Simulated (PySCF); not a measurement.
Compound: [OsCp(CO)2(C2H2)]+, C₉H₇O₂Os (charge +1 and singlet state).
Bonds: Os1–C2, Os1–C3, Os1–C4, Os1–C5, Os1–C6, Os1–C12, Os1–C14, Os1–C16, Os1–C17, C2–C3, C2–C6, C3–C4, C4–C5, C5–C6, C12–O13, C14–O15, C16–C17. Hydrogens: H7 on C2; H8 on C3; H9 on C4; H10 on C5; H11 on C6; H18 on C16; H19 on C17.

Computed by this run: PBE0-D3(BJ)/def2-SVP geometry optimisation, gas phase, def2 core potentials past Kr (PySCF); density fitting, grid level 1; the optimiser is geomeTRIC in internal coordinates, started from a GFN2-xTB structure with every atom displaced at random (about 0.03 Å).

Step 3: E = -15977.7230 eV
```
atom  x, y, z in Å  |  force x, y, z in eV/Å
Os1     0.1025    0.1707   -0.4463   -0.352   0.125  -0.246
C2      0.3495   -1.0554    1.4661    0.169  -0.014   0.033
C3     -0.9637   -0.4882    1.4595   -0.338  -0.121   0.164
C4     -0.8406    0.9254    1.4650    0.259   0.037   0.048
C5      0.5643    1.2524    1.4384   -0.178  -0.171   0.108
C6      1.2877    0.0101    1.4690   -0.016   0.101   0.041
H7      0.5921   -2.1173    1.4986   -0.024  -0.005  -0.040
H8     -1.9010   -1.0530    1.4954    0.145   0.110  -0.084
H9     -1.6689    1.6382    1.4827    0.080  -0.038  -0.008
H10     0.9971    2.2490    1.5103   -0.003   0.022  -0.068
H11     2.3725   -0.0957    1.4988    0.004   0.007  -0.018
C12     1.6161    0.4788   -1.5619    0.562   0.080  -0.307
O13     2.5440    0.6818   -2.1946   -0.424  -0.111   0.303
C14    -0.8096    1.4922   -1.4817   -0.203   0.410  -0.181
O15    -1.3873    2.3080   -2.0307    0.262  -0.353   0.196
C16    -0.0918   -1.7155   -1.6235   -0.005   0.071   0.046
C17    -1.2149   -1.1650   -1.6552    0.047  -0.152   0.167
H18     0.6607   -2.4663   -1.8340   -0.007  -0.011  -0.049
H19    -2.2714   -1.0567   -1.8713    0.021   0.012  -0.105
```

Step 4: E = -15977.7350 eV
```
atom  x, y, z in Å  |  force x, y, z in eV/Å
Os1     0.0934    0.1744   -0.4428   -0.192   0.033  -0.218
C2      0.3524   -1.0547    1.4713    0.048  -0.041  -0.014
C3     -0.9662   -0.4927    1.4719   -0.073   0.039   0.027
C4     -0.8398    0.9206    1.4729    0.245   0.065   0.022
C5      0.5626    1.2507    1.4435   -0.152  -0.077   0.051
C6      1.2889    0.0133    1.4721   -0.027   0.015  -0.014
H7      0.5925   -2.1174    1.4873    0.007  -0.003  -0.006
H8     -1.9055   -1.0476    1.4876    0.065  -0.003  -0.018
H9     -1.6592    1.6387    1.4802   -0.041   0.007   0.031
H10     0.9924    2.2504    1.4943   -0.010   0.002  -0.012
H11     2.3745   -0.0873    1.4862    0.003  -0.013   0.009
C12     1.6159    0.4730   -1.5576    0.301   0.051  -0.124
O13     2.5492    0.6677   -2.1815   -0.273  -0.075   0.184
C14    -0.8104    1.5008   -1.4784   -0.110   0.223  -0.074
O15    -1.3832    2.3167   -2.0287    0.148  -0.178   0.085
C16    -0.0903   -1.7095   -1.6197    0.042   0.014   0.020
C17    -1.2188   -1.1713   -1.6489    0.000  -0.088   0.148
H18     0.6623   -2.4563   -1.8452    0.004  -0.001  -0.025
H19    -2.2736   -1.0762   -1.8799    0.015   0.029  -0.072
```

Q: Estimate the geometry and energy of step 5. (The exact step hangs on the optimiser's Hessian estimate; all steps are aligned on step 4, rigid shifts and turns removed.)

A: E = -15977.7406 eV, largest force 0.175 eV/Å
```
atom  x, y, z in Å  |  force x, y, z in eV/Å
Os1     0.0847    0.1771   -0.4430   -0.135   0.039  -0.103
C2      0.3547   -1.0552    1.4698   -0.048  -0.003  -0.027
C3     -0.9656   -0.4930    1.4790    0.042   0.069  -0.030
C4     -0.8390    0.9207    1.4826    0.063   0.053  -0.011
C5      0.5589    1.2506    1.4465   -0.038  -0.002   0.020
C6      1.2872    0.0157    1.4699    0.044  -0.023  -0.045
H7      0.5948   -2.1181    1.4756    0.014   0.004   0.011
H8     -1.9026   -1.0462    1.4865   -0.025  -0.061   0.015
H9     -1.6582    1.6410    1.4944   -0.013  -0.036   0.033
H10     0.9859    2.2520    1.4870    0.000  -0.007   0.016
H11     2.3731   -0.0829    1.4757    0.001  -0.008   0.016
C12     1.6124    0.4671   -1.5526   -0.013   0.001   0.060
O13     2.5488    0.6511   -2.1697    0.026  -0.006  -0.017
C14    -0.8107    1.5097   -1.4802    0.043  -0.023   0.036
O15    -1.3715    2.3252   -2.0385   -0.002   0.032  -0.032
C16    -0.0878   -1.7060   -1.6170    0.050  -0.014  -0.003
C17    -1.2208   -1.1772   -1.6419   -0.025  -0.053   0.114
H18     0.6668   -2.4476   -1.8543    0.005   0.007  -0.007
H19    -2.2737   -1.0904   -1.8851    0.011   0.030  -0.047
```

The energy changes by -0.0056 eV. The first-order estimate −F·Δx gives -0.0091 eV and the mean of the old and new forces, exact on a quadratic surface, -0.0059 eV. The step makes an angle of 76° with the force vector and moves no atom by more than 0.020 Å.

What follows is the cost of the whole optimisation. The run took 18 min of wall time on Arm Neoverse N1, one thread, shared host, and the process peaked at 1.4 GiB of memory.
